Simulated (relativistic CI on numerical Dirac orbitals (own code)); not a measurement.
**Sensitivity of the levels of Po⁶²⁺ to α**

Method of calculation: Dirac-Coulomb-Breit CI, KLI orbitals optimised for each configuration, derivatives by finite differences, unscaled Slater integrals, QED left out (own radial code, finite nucleus).

Configuration list (outside the closed core [Ne] 3s2): 3p⁶3d⁴, 3p⁵3d⁵, 3p⁴3d⁶, 3p⁶3d³4p, 3p⁶3d²4s², 3p⁶3d²4s4p. Levels of other configurations are missing.

With x = (α/α₀)² − 1 an excitation energy changes as ω = ω₀ + qx; K = 2q/ω₀ is the relative enhancement. Terms are leading LS components, so labels can repeat.

Lowest level 3p⁶3d⁴ ³P0.

| Level | ω₀ (cm⁻¹) | q (cm⁻¹) | K |
| --- | --- | --- | --- |
| 3p⁶3d⁴ ⁵D1 | 983685 | 1.092e+06 | 2.22 |
| 3p⁶3d⁴ ³F4 | 1094533 | 1.07e+06 | 1.96 |
| 3p⁶3d⁴ ⁵D2 | 1137063 | 1.1e+06 | 1.94 |
| 3p⁶3d⁴ ³F3 | 1167745 | 1.094e+06 | 1.87 |
| 3p⁶3d⁴ ⁵D2 | 2047706 | 2.168e+06 | 2.12 |
| 3p⁶3d⁴ ⁵D0 | 2051640 | 2.186e+06 | 2.13 |
| 3p⁶3d⁴ ³H4 | 2075283 | 2.168e+06 | 2.09 |
| 3p⁶3d⁴ ⁵D3 | 2098922 | 2.179e+06 | 2.08 |
| 3p⁶3d⁴ ³H5 | 2125745 | 2.152e+06 | 2.02 |
| 3p⁶3d⁴ ¹I6 | 2149925 | 2.138e+06 | 1.99 |
| 3p⁶3d⁴ ³D1 | 2189326 | 2.19e+06 | 2 |
| 3p⁶3d⁴ ³F3 | 2208896 | 2.161e+06 | 1.96 |
| 3p⁶3d⁴ ³G4 | 2215417 | 2.162e+06 | 1.95 |

At this charge energies of transitions that change n are usually good to better than 1 %, and those within a shell (Δn = 0) to a few per cent.
